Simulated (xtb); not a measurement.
xtb input:

```bash
xtb mol.xyz --gfn 2 --sp --chrg -1 --uhf 1
```
mol.xyz:
```
3

Sn     0.00977870    -0.00779143     0.36180530
F      0.71090659     1.33897926    -0.99659424
F     -0.76523270    -1.29569354    -1.01343518
```

Problem. Which total energy does the run end on?

Solution. -11.84148 Eh (GFN2-xTB).
